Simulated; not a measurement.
Reactions of `COB(O)C(C)C`.

Program: an electronic-structure code. Geometries: PBE0-D4/def2-TZVP. ΔE: electronic, gas phase. CCSD(T)/CBS is the MP2 limit (def2-TZVPP, def2-QZVPP) plus CCSD(T) − MP2 in def2-TZVPP, frozen cores. This one scheme is used for every species. Triplets are unrestricted, without spin–orbit coupling. Elements past krypton have def2 core potentials. For Ge, I, Sn outer-core shells are correlated without core-valence functions, which leaves a few kJ/mol of doubt a bond. Scalar relativity is left out up to krypton. Each species was taken in one conformer, which may not be the lowest.

Task: Order these by ΔE at CCSD(T)/CBS, lowest first. (An estimate is asked.)
A. `COB(O)C(C)C` → `[CH2]` (triplet) + `CCB(O)OC`
B. `COB(O)C(C)C` → `COBO` + `C=CC`
C. `COB(O)C(C)C` + `[F][SnH]([F])[I]` → `[CH3][Sn]([F])([F])[I]` + `CC(C)B(O)O`
D. `COB(O)C(C)C` + `O[SiH3]` → `COB(O)O[SiH3]` + `CCC`
E. `COB(O)C(C)C` + `[NH2][GeH2][F]` → `C[NH][GeH2][F]` + `CCB(O)OC`
F. `COB(O)C(C)C` + HCl → `COB(O)Cl` + `CCC`
G. `COB(O)C(C)C` + H–F → `COB(O)F` + `CCC`
H. `COB(O)C(C)C` → `CC(C)BO` + `C=O`

Result: G (-141.4 kJ/mol), D (-121.3 kJ/mol), C (-111.7 kJ/mol), F (-89.3 kJ/mol), E (+35.1 kJ/mol), B (+126.6 kJ/mol), H (+242.5 kJ/mol), A (+430.2 kJ/mol).

Largest T1 diagnostic: 0.015, for `C=O`.

Wall-clock times of runs on species here (2 to 18 atoms): PBE0-D4/def2-TZVPP single point (19 runs), 0.15 to 6 s each on 2 to 4 threads, plus one NVIDIA H100 GPU for 4 of the runs; PBE0-D4/def2-TZVP vibrational analysis (14 runs), 1.2 s to 3.2 min each on 2 to 4 threads. They ran on various AMD EPYC and Arm Neoverse processors (where recorded). Some hosts and some GPUs were shared, and the program was a development build.
